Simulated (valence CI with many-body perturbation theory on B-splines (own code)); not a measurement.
The numbers below are computed, except where a source is named.
Level structure of Rf91+

Level of theory: valence CI with perturbative core correlation (CI+MBPT): three valence electrons over a frozen Dirac-Fock core [Ne], a basis of 11 s, 11 p, 10 d, 8 f, 5 g, 2 h functions for each j, with the one-electron correlation potential Σ1, the two-electron term Σ2, the three-electron term Σ3, Breit, model QED; selected CI, second order for the rest, scaled by the run's own slope (own B-spline code, finite nucleus).

The last digits are not significant, and no measured levels were compared; by estimate large intervals hold to a few tenths of a per cent, small ones and those within an open d or f shell to about a per cent.

Levels 1 to 45 of 168, with energies above the lowest level, (3s^2 3p1/2) J=1/2. "Leading %" is the weight of the configuration and term that name the level; weights of strongly mixed levels are sums over their largest components and can fall short. In the jj column 3d3/2^4 stands for four electrons in 3d with j = 3/2.

| No. | Configuration | Term | J | E (eV) | Leading % | g | Second component | Leading jj |
| --- | --- | --- | --- | --- | --- | --- | --- | --- |
| 1 | 3s2 3p | 2P° | 1/2 | 0.0 | 100 | 0.622 |  | 3s^2 3p1/2 (100 %) |
| 2 | 3s 3p2 | 4P | 1/2 | 299.8 | 47 | 1.995 | 33 % 3s 3p2 2S | 3s 3p1/2^2 (100 %) |
| 3 | 3s2 3p | 2P° | 3/2 | 2002.0 | 99 | 1.304 |  | 3s^2 3p3/2 (99 %) |
| 4 | 3s 3p2 | 4P | 3/2 | 2249.8 | 85 | 1.571 | 12 % 3s 3p2 2D | 3s 3p1/2 3p3/2 (98 %) |
| 5 | 3s 3p2 | 2D | 5/2 | 2279.3 | 65 | 1.304 | 34 % 3s 3p2 4P | 3s 3p1/2 3p3/2 (100 %) |
| 6 | 3s2 3d | 2D | 3/2 | 2300.8 | 35 | 0.959 | 33 % 3s 3p2 2D | 3s 3p1/2 3p3/2 (65 %) |
| 7 | 3s 3p2 | 2P | 1/2 | 2326.4 | 68 | 1.296 | 32 % 3s 3p2 4P | 3s 3p1/2 3p3/2 (100 %) |
| 8 | 3s2 3d | 2D | 3/2 | 2376.0 | 63 | 0.843 | 23 % 3s 3p2 2D | 3s^2 3d3/2 (63 %) |
| 9 | 3s 3p 3d | 4F° | 3/2 | 2571.5 | 66 | 0.584 | 18 % 3s 3p 3d 2D° | 3s 3p1/2 3d3/2 (93 %) |
| 10 | 3s 3p 3d | 2F° | 5/2 | 2603.3 | 38 | 0.986 | 36 % 3s 3p 3d 4F° | 3s 3p1/2 3d3/2 (100 %) |
| 11 | 3p3 | 2P° | 3/2 | 2606.9 | 31 | 1.162 | 17 % 3p3 2D° | 3p1/2^2 3p3/2 (62 %) |
| 12 | 3s 3p 3d | 4D° | 1/2 | 2649.5 | 52 | 0.413 | 42 % 3s 3p 3d 2P° | 3s 3p1/2 3d3/2 (100 %) |
| 13 | 3s 3p 3d | 4D° | 3/2 | 2672.9 | 21 | 1.249 | 20 % 3s 3p 3d 2P° | 3s 3p1/2 3d3/2 (70 %) |
| 14 | 3s2 3d | 2D | 5/2 | 2741.7 | 99 | 1.174 |  | 3s^2 3d5/2 (99 %) |
| 15 | 3p2 3d | 2D | 3/2 | 2931.2 | 43 | 0.767 | 32 % 3p2 3d 4F | 3p1/2^2 3d3/2 (99 %) |
| 16 | 3s 3p 3d | 4P° | 5/2 | 2995.3 | 38 | 1.337 | 32 % 3s 3p 3d 4D° | 3s 3p1/2 3d5/2 (100 %) |
| 17 | 3s 3p 3d | 2F° | 7/2 | 3020.3 | 41 | 1.210 | 36 % 3s 3p 3d 4F° | 3s 3p1/2 3d5/2 (100 %) |
| 18 | 3s 3p 3d | 2F° | 5/2 | 3036.5 | 49 | 1.019 | 25 % 3s 3p 3d 2D° | 3s 3p1/2 3d5/2 (100 %) |
| 19 | 3s 3p 3d | 2P° | 3/2 | 3040.5 | 39 | 1.113 | 30 % 3s 3p 3d 2D° | 3s 3p1/2 3d5/2 (99 %) |
| 20 | 3p2 3d | 2D | 5/2 | 3350.1 | 37 | 1.174 | 18 % 3p2 3d 4D | 3p1/2^2 3d5/2 (99 %) |
| 21 | 3s 3p2 | 4P | 5/2 | 4268.8 | 65 | 1.430 | 35 % 3s 3p2 2D | 3s 3p3/2^2 (100 %) |
| 22 | 3s 3p2 | 2S | 1/2 | 4328.0 | 67 | 1.942 | 21 % 3s 3p2 4P | 3s 3p3/2^2 (100 %) |
| 23 | 3s 3p2 | 2P | 3/2 | 4339.0 | 57 | 1.174 | 32 % 3s 3p2 2D | 3s 3p3/2^2 (100 %) |
| 24 | 3p3 | 2D° | 5/2 | 4575.1 | 42 | 1.191 | 23 % 3s 3p 3d 4D° | 3s 3p3/2 3d3/2 (58 %) |
| 25 | 3p3 | 4S° | 3/2 | 4592.7 | 33 | 1.402 | 27 % 3p3 2D° | 3p1/2 3p3/2^2 (60 %) |
| 26 | 3s 3p 3d | 4P° | 1/2 | 4607.6 | 78 | 2.124 | 10 % 3s 3p 3d 4D° | 3s 3p3/2 3d3/2 (93 %) |
| 27 | 3s 3p 3d | 4D° | 3/2 | 4611.5 | 32 | 1.228 | 17 % 3p3 4S° | 3s 3p3/2 3d3/2 (70 %) |
| 28 | 3s 3p 3d | 2F° | 7/2 | 4618.4 | 48 | 1.181 | 42 % 3s 3p 3d 4F° | 3s 3p3/2 3d3/2 (99 %) |
| 29 | 3p3 | 2P° | 1/2 | 4622.3 | 63 | 0.614 | 20 % 3s 3p 3d 2P° | 3p1/2 3p3/2^2 (63 %) |
| 30 | 3p3 | 2D° | 5/2 | 4627.4 | 35 | 1.106 | 23 % 3s 3p 3d 4F° | 3s 3p3/2 3d3/2 (64 %) |
| 31 | 3s 3p 3d | 2D° | 3/2 | 4668.9 | 53 | 1.012 | 16 % 3s 3p 3d 4P° | 3s 3p3/2 3d3/2 (90 %) |
| 32 | 3s 3p 3d | 2F° | 5/2 | 4685.4 | 48 | 1.001 | 22 % 3p3 2D° | 3s 3p3/2 3d3/2 (78 %) |
| 33 | 3s 3p 3d | 2P° | 1/2 | 4699.9 | 48 | 0.613 | 28 % 3p3 2P° | 3s 3p3/2 3d3/2 (71 %) |
| 34 | 3p2 3d | 2F | 5/2 | 4885.2 | 43 | 0.943 | 32 % 3p2 3d 4F | 3p1/2 3p3/2 3d3/2 (86 %) |
| 35 | 3p2 3d | 4F | 3/2 | 4900.5 | 40 | 0.856 | 24 % 3p2 3d 4D | 3p1/2 3p3/2 3d3/2 (96 %) |
| 36 | 3p2 3d | 4D | 1/2 | 4906.1 | 80 | 0.163 | 16 % 3p2 3d 2P | 3p1/2 3p3/2 3d3/2 (99 %) |
| 37 | 3p2 3d | 2G | 7/2 | 4913.8 | 58 | 0.985 | 25 % 3p2 3d 2F | 3p1/2 3p3/2 3d3/2 (99 %) |
| 38 | 3s 3d2 | 4F | 3/2 | 4940.5 | 38 | 0.804 | 16 % 3s 3d2 2D | 3s 3d3/2^2 (57 %) |
| 39 | 3p2 3d | 4F | 5/2 | 4946.5 | 25 | 1.074 | 24 % 3p2 3d 2D | 3p1/2 3p3/2 3d3/2 (72 %) |
| 40 | 3p2 3d | 2P | 1/2 | 4953.2 | 25 | 1.717 | 25 % 3p2 3d 4P | 3p1/2 3p3/2 3d3/2 (71 %) |
| 41 | 3s 3p 3d | 4F° | 9/2 | 4965.9 | 100 | 1.304 |  | 3s 3p3/2 3d5/2 (100 %) |
| 42 | 3s 3d2 | 4F | 3/2 | 4978.7 | 31 | 0.870 | 26 % 3p2 3d 2D | 3p1/2 3p3/2 3d3/2 (60 %) |
| 43 | 3s 3p 3d | 2D° | 5/2 | 4999.8 | 44 | 1.329 | 39 % 3s 3p 3d 4P° | 3s 3p3/2 3d5/2 (100 %) |
| 44 | 3s 3d2 | 4F | 5/2 | 5000.2 | 23 | 1.052 | 17 % 3p2 3d 2F | 3s 3d3/2^2 (58 %) |
| 45 | 3s 3p 3d | 4D° | 7/2 | 5010.9 | 49 | 1.265 | 39 % 3s 3p 3d 2F° | 3s 3p3/2 3d5/2 (99 %) |

The ionisation energy to 3s2 1S_0 of the next ion comes out as 15985 eV (NIST: 16000 ± 300 eV (theoretical)). All 168 levels together are meant to be complete up to 8726.8 eV.

Cost: the calculation behind this needed 77 s (wall time) on one thread of Arm Neoverse V1. The host was shared with other jobs.
